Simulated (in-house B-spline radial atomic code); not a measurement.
## Ionising Sg⁴⁺ with different functionals

Computed with a radial B-spline atomic code at the basis-set limit: four-component Dirac-Coulomb Hamiltonian, Fermi nucleus of rms radius 5.96664 fm, spin-restricted, spherical fractional occupations for the functionals. The ionisation energy is the difference of two self-consistent energies, [Rn] 5f14 6d2 → [Rn] 5f14 6d1, without Breit or QED terms; ε is the level of the shell that loses the electron (mean over j). The electron is taken from both j subshells in proportion to 2j + 1, so the result is a j average, not the step between ground levels.

Hybrids are left out here: with spherical fractional occupations of an open shell their exact exchange keeps a self-interaction that integer-occupation calculations don't have.

```
           method  rung  ΔSCF (eV)  -ε(6d) (eV)
         LDA VWN5   LDA      46.34        40.51
 relativistic LDA   LDA      46.35        40.51
         LDA PW92   LDA      46.34        40.50
LDA exchange-only   LDA          ?            ?
              PBE   GGA      45.91        40.08
           PBEsol   GGA      45.95        40.12
             BLYP   GGA      45.93        40.08
             RPBE   GGA      45.78        39.94
             PW91   GGA      46.01        40.18
             BP86   GGA      46.01        40.21
             AM05   GGA      45.94        40.11
             OLYP   GGA          ?            ?
```

Task: What does OLYP give?

Result: ΔSCF 45.82 eV, and -ε(6d) = 39.96 eV.

Task: What does LDA exchange-only give?

Result: ΔSCF 44.85 eV, and -ε(6d) = 39.03 eV.

Task: How do they compare with the NIST value?

Result: NIST lists 47.2 eV ± 0.5 (semi-empirical, ground level to ground level). Errors run from -2.35 to -0.85 eV. The correlated functionals all miss on the same side by more than they spread, so the cause is common to them (Breit-QED terms, spin polarisation, the choice among j levels, multiplet and fine-structure energies, or a listed next ion that isn't the cheapest removal here) and closeness doesn't rank the functionals.

Time and hardware: 12 timed runs behind this took 2.4 to 2.8 s of wall time each (median 2.5 s), on one thread (processor not recorded).
